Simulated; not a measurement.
Values are calculated unless marked as measured or tabulated.
All-electron atom: the gallium ion Ga4+ in [Ne] 3s2 3p5 3d9 4d1 (not the ground configuration).

Level of theory: scalar-relativistic Kohn-Sham, RPBE, spin-polarised, spherical densities, point nucleus; open shells are filled with parallel spins first (a radial shooting solver on a logarithmic mesh with Libxc functionals).

Energy parts (hartree):
part                       energy
total                 -1934.73729
kinetic                1967.86581
electron-nucleus      -4591.15310
Hartree                 761.81766
exchange-correlation    -73.26767

Orbitals (lengths in bohr, moments of r in powers of bohr; r(max) is where P^2 peaks):
orbital  occ.  eigenvalue (hartree)   r(max)      <r>
1s up       1             -378.9872  0.03178  0.04859
1s down     1             -378.9636  0.03178  0.04859
2s up       1             -49.27678   0.1823   0.2177
2s down     1             -49.22868   0.1823   0.2176
2p up       3             -43.27316   0.1464   0.1906
2p down     3             -43.22308   0.1464   0.1905
3s up       1              -8.19403   0.5610   0.6403
3s down     1              -8.07448   0.5616   0.6420
3p up       3              -6.36088   0.5615   0.6597
3p down     2              -6.24319   0.5624   0.6622
3d up       5              -3.35492   0.5174   0.7074
3d down     4              -3.24588   0.5191   0.7142
4s up       0              -2.09809    1.559    1.745
4s down     0              -2.05609    1.574    1.736
4p up       0              -1.67765    1.748    1.963
4p down     0              -1.63119    1.755    1.935
4d up       1              -1.08918    2.302    2.536

The highest occupied level is 4d up at -29.638 eV. The configuration is held as typed, so some empty levels lie below it. The density falls to 0.001 e/bohr^3 at r = 3.65 bohr.

Run on one thread of a shared host, so times are rough (Intel(R) Xeon(R) Platinum 8375C CPU @ 2.90GHz): 0.18 s of CPU time, 0.18 s wall, 15 iterations on 2476 mesh points.
